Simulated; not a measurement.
Consider the ligand exchange at a Zn–C bond: `[F][Zn][CH2]Cl` + `OB(O)O` → `OB(O)[O][Zn][F]` + `CCl`.

Computed with an electronic-structure code on PBE0-D4/def2-TZVP structures; ΔE is electronic, products minus reactants. CCSD(T)/CBS adds triple-zeta CCSD(T) − MP2 to the extrapolated MP2 energy (def2 sets, frozen cores). This one scheme is used for every species. DFT in def2-TZVPP. B3LYP here is the variant with VWN-RPA as its local correlation; programs differ in this. Scalar relativity is left out up to krypton. Each species was taken in one conformer, which may not be the lowest.

`[F][Zn][CH2]Cl`:

```xyz
6

F    -1.701    2.431    0.242
Zn   -0.768    0.957    0.124
C     0.281   -0.652   -0.014
Cl    1.937   -0.219   -0.545
H    -0.122   -1.348   -0.748
H     0.373   -1.170    0.940
```

`OB(O)O`:

```xyz
7

O     0.581   -0.685   -1.029
B     0.000    0.000    0.000
O    -0.499    1.254   -0.210
O    -0.083   -0.569    1.239
H     0.580   -0.182   -1.846
H    -0.880    1.631    0.586
H     0.301   -1.449    1.260
```

`OB(O)[O][Zn][F]`:

Cartesian coordinates in Å:
```
O 0.351 1.898 -0.631
B 0.175 0.590 -0.274
O -0.657 0.172 0.768
O 0.819 -0.389 -0.936
Zn 0.428 -2.005 -0.291
F 0.153 -3.646 0.217
H -0.140 2.538 -0.116
H -1.131 0.841 1.263
```

`CCl`:

Cartesian coordinates in Å:
```
C 0.006 0.052 0.136
Cl -0.068 -0.575 -1.520
H -0.027 -0.787 0.828
H -0.846 0.707 0.299
H 0.935 0.604 0.258
```

| level | ΔE (kcal/mol) |
| --- | --- |
| r2SCAN-D4 | -9.8 |
| ωB97M-V | -9.4 |
| B3LYP | -9.3 |
| HF/def2-TZVPP | -14.8 |
| CCSD/def2-TZVPP | -12.0 |
| HF/def2-QZVPP | -15.7 |
| SCS-MP2/def2-QZVPP | -12.3 |
| HF/CBS(def2) | -15.9 |

Task: What does CCSD(T)/CBS give? (Estimate.)

Result: the program gave: -11.3 kcal/mol. The listed levels differ from it by 1.5, 1.9, 2.0, -3.5, -0.7, -4.4, -1.0, -4.6 kcal/mol.

Largest T1 diagnostic among the species: 0.016.

From PBE to PBE0 (25 % exact exchange), in def2-TZVPP and without D4, ΔE moves by −1.2 kcal/mol. In def2-TZVPP, CCSD(T) changes the Hartree–Fock value by +3.1 kcal/mol (the triples alone add +0.3 kcal/mol) and MP2 by +3.8 kcal/mol.

Wall-clock times of runs on species here (5 to 8 atoms): PBE0-D4/def2-TZVPP single point (4 runs), 1.3 to 4 s each on 2 to 4 threads; CCSD(T)/def2-TZVPP single point (2 runs), 3 to 3.5 s each on 2 threads, plus one NVIDIA H100 GPU for one of the runs; PBE0-D4/def2-TZVP relaxation (4 runs), 6.5 to 66 s each on 2 to 4 threads; PBE0-D4/def2-TZVP vibrational analysis (3 runs), 16 s to 2.6 min each on 2 to 4 threads. They ran on various AMD EPYC and Arm Neoverse processors (where recorded). Some hosts and some GPUs were shared, and the program was a development build.
